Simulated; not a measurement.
A set of 12 reactions (redistribution), with CCSD(T)/CBS values in kJ/mol:

```tsv
reaction	ΔE
`C[CH2][In]([F])[SH]` + `CN(C)[Si]Cl` → `C[N](C)[In]([F])[SH]` + `CC[Si]Cl`	117.3
`F[CH]1[CH2][Al]1[SiH3]` + `F[SiH]1CO1` → `F[CH]1[CH2][AlH]1` + `F[Si@@H]1O[C@H]1[SiH3]`	17.4
`CN[SiH2]O` + `[NH2][AlH][SiH3]` → `[NH2][AlH][SiH2]O` + `CN[SiH3]`	42.5
`[CH3][W](=[NH])(=[NH])[Cl]` + `NB[SiH2]Cl` → `[NH]=[W](=[NH])([Cl])[Cl]` + `C[SiH2]BN`	-29.5
`CC(Cl)BS` + `CC1=C(F)[SiH2]1` → `CBC(C)Cl` + `FC1=C(S)[SiH2]1`	82.7
`O[SiH](O)[SiH](Cl)Cl` + `F[SiH2]/C=C\[SiH2]F` → `O[SiH](O)/C=C\[SiH2]F` + `F[SiH2][SiH](Cl)Cl`	-7.9
`[CH3][Mo]([OH])(=[S])=[S]` + `ClB1C[SiH]1[GeH3]` → `[CH3][Mo](=[S])(=[S])[Cl]` + `OB1C[SiH]1[GeH3]`	-78.9
`C[O][Al]([F])[Br]` + `C[Si](F)(F)F` → `C[O][Al]([CH3])[F]` + `F[Si](F)(F)Br`	84.5
`[SiH3][GeH2][B](Cl)Cl` + `[GeH3][SiH2][GeH2][SiH2][GeH3]` → `[SiH3][GeH2][GeH2][SiH2][GeH3]` + `ClB(Cl)[SiH2][GeH3]`	-4.4
`O[Si]1(Cl)CO1` + `[F][Ga]([F])[Br]` → `F[Si]1(Cl)CO1` + `[OH][Ga]([F])[Br]`	-14.3
`C#[C][Ti]([OH])([F])[F]` + `[SeH][SnH3]` → `[OH][Ti]([F])([F])[SeH]` + `C#[C][SnH3]`	-11.6
`BN1B[SiH2]1` + `[CH3][SnH]([OH])[OH]` → `[BH2][SnH]([OH])[OH]` + `CN1B[SiH2]1`	160.5
```

Computed with an electronic-structure code on PBE0-D4/def2-TZVP structures; ΔE is electronic, products minus reactants. CCSD(T)/CBS adds triple-zeta CCSD(T) − MP2 to the extrapolated MP2 energy (def2 sets, frozen cores). Double bonds are as drawn, so ΔE can hold a change between cis and trans. DFT in def2-TZVPP. def2 core potentials past Kr. For Br, Ga, Ge, In, Mo, Se, Sn, Ti, W outer-core shells are correlated without core-valence functions, which leaves a few kJ/mol of doubt a bond. Scalar relativity is left out up to krypton. Each species was taken in one conformer, which may not be the lowest. Close contacts that the SMILES don't draw, and that count in the energies: Cl···B 2.30 Å in `CBC(C)Cl`.

**Question.** Give the mean, mean absolute and largest difference (level minus CCSD(T)/CBS, kJ/mol) for: PBE-D4, r2SCAN-D4, PBE0-D4, ωB97X-V, ωB97M-V, r2SCAN, PBE0, HF/def2-TZVPP, MP2/def2-TZVPP, CCSD/def2-TZVPP, CCSD(T)/def2-TZVPP, SCS-MP2/def2-QZVPP, HF/CBS(def2), MP2/CBS(def2). (Estimate.)

**Answer.** The calculation gave: 
| level | mean | mean absolute | largest |
| --- | --- | --- | --- |
| PBE-D4 | -0.3 | 6.0 | 13.3 |
| r2SCAN-D4 | 0.5 | 4.0 | 8.4 |
| PBE0-D4 | 0.4 | 3.9 | 11.1 |
| ωB97X-V | 0.3 | 2.3 | 8.3 |
| ωB97M-V | 0.0 | 2.6 | -5.5 |
| r2SCAN | 0.5 | 4.0 | 8.3 |
| PBE0 | 0.6 | 4.2 | 14.0 |
| HF/def2-TZVPP | 2.6 | 5.6 | 13.2 |
| MP2/def2-TZVPP | -2.7 | 5.5 | -19.1 |
| CCSD/def2-TZVPP | 0.8 | 1.8 | 2.9 |
| CCSD(T)/def2-TZVPP | 0.1 | 2.1 | -7.7 |
| SCS-MP2/def2-QZVPP | -2.3 | 3.8 | -15.2 |
| HF/CBS(def2) | 2.3 | 5.9 | 13.2 |
| MP2/CBS(def2) | -2.7 | 4.8 | -20.2 |

The largest T1 diagnostic in the set is 0.025, for `[CH3][Mo]([OH])(=[S])=[S]` (customary mark 0.02).

CCSD(T)/CBS is a level of theory with its own doubt, and the functionals carry their triple-zeta basis error, so these figures describe this set and don't rank the functionals.

Wall-clock times of runs on species here (4 to 17 atoms): PBE-D4/def2-TZVPP single point (48 runs), 1.1 to 5.5 s each on 2 to 4 threads, plus one NVIDIA H100 GPU for 8 of the runs; r2SCAN-D4/def2-TZVPP single point (48 runs), 2 to 11 s each on 2 to 4 threads, plus one NVIDIA H100 GPU for 8 of the runs; B97M-V/def2-TZVPP single point (34 runs), 3 to 19 s each on 2 to 4 threads, plus one NVIDIA H100 GPU for 2 of the runs; CCSD(T)/def2-QZVPP single point, 14 s on one NVIDIA H100 GPU, with 2 threads; PBE0-D4/def2-TZVP relaxation (48 runs), 8.5 s to 4.1 min each on 2 to 4 threads, plus one NVIDIA H100 GPU for 9 of the runs; PBE0-D4/def2-TZVP vibrational analysis (32 runs), 22 s to 6.2 min each on 2 to 4 threads. They ran on various AMD EPYC, Arm Neoverse and Intel Xeon processors (where recorded). Some hosts and some GPUs were shared, and the program was a development build.
